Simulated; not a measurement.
The gradient vanishes at this geometry of ZnCl2.

```xyz
3

Zn     0.0000     0.0000     0.0000
Cl     2.0837     0.0000     0.0000
Cl    -2.0837     0.0000     0.0000
```
Charge 0, spin multiplicity 1.

Task: Minimum or saddle, according to PBE0-D3(BJ)/def2-TZVP, restricted?

Result: Minimum. Modes (cm⁻¹): 106, 106, 355, 509. The finite-difference Hessian keeps the D3 coordination weights fixed.
